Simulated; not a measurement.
Results of a calculation; reference values are marked as such.
Ionisation ladder of erbium, from Er to Er10+. Each ion is in the ground configuration listed by NIST, and IE = E(next ion) - E(this ion). Code: a radial shooting solver on a logarithmic mesh with Libxc functionals. Model: non-relativistic Kohn-Sham, PBE, spin-polarised, spherical densities, point nucleus; open shells are filled with parallel spins first (spin-orbit coupling, left out, can overturn this in heavy ions); relativity is left out, which matters for an element this heavy.

| species | configuration | E (hartree) | IE, Delta-SCF (eV) | -e(HOMO) (eV) | HOMO | <r> HOMO (bohr) | IE, NIST (eV) | kind | error (eV) |
|---|---|---|---|---|---|---|---|---|---|
| Er | [Xe] 4f12 6s2 | -12501.7539 | 5.710 | 3.530 | 6s down | 4.34 | 6.108 | exp. | -0.398 |
| Er+ | [Xe] 4f12 6s1 | -12501.5440 | 11.279 | 8.735 | 6s up | 3.87 | 11.92 | semi-emp. | -0.637 |
| Er2+ | [Xe] 4f12 | -12501.1296 | 29.284 | 20.223 | 4f down | 0.787 | 22.70 | semi-emp. | +6.584 |
| Er3+ | [Xe] 4f11 | -12500.0534 | 49.124 | 38.798 | 4f down | 0.743 | 42.42 | semi-emp. | +6.704 |
| Er4+ | [Xe] 4f10 | -12498.2481 | 76.353 | 59.821 | 4f down | 0.709 | - |  | - |
| Er5+ | [Kr] 4d10 4f10 5s2 5p5 | -12495.4422 | 91.049 | 76.651 | 4f down | 0.699 | 96 | theory | -4.951 |
| Er6+ | [Kr] 4d10 4f10 5s2 5p4 | -12492.0962 | 106.00 | 94.152 | 4f down | 0.689 | 114 | theory | -8.0 |
| Er7+ | [Kr] 4d10 4f10 5s2 5p3 | -12488.2009 | 126.92 | 112.26 | 4f down | 0.680 | 131 | theory | -4.1 |
| Er8+ | [Kr] 4d10 4f10 5s2 5p2 | -12483.5366 | 143.32 | 131.55 | 4f down | 0.674 | 158 | theory | -14.7 |
| Er9+ | [Kr] 4d10 4f10 5s2 5p1 | -12478.2696 | 159.93 | 151.45 | 4f down | 0.668 | 177 | theory | -17.1 |
| Er10+ | [Kr] 4d10 4f10 5s2 | -12472.3922 | 186.15 | 171.93 | 4f down | 0.663 | 201 | theory | -14.9 |

Reference values: NIST Atomic Spectra Database (exp. = measured, semi-emp. = semi-empirical, theory = theoretical value adopted there). Errors are taken from the NIST values before rounding. The ionisation energy per charge of the ion left behind rises most, in proportion, at Er2+ ([Xe] 4f12), from 5.639 to 9.761 eV. Against the entries that are not theoretical the mean signed error is +8.2 % and the largest +29.0 %. Relativity is left out here, which matters for elements this heavy. Open shells are spherical and high-spin; term and fine-structure splittings are not resolved. No tabulated value is given for the 4+ ions of Nd, Pm and Eu to Yb, where it belongs to another shell than the one emptied here.

Timing: 12 timed runs behind this took 0.15 to 2.7 s of wall time each (median 0.17 s), on one thread (processor not recorded).
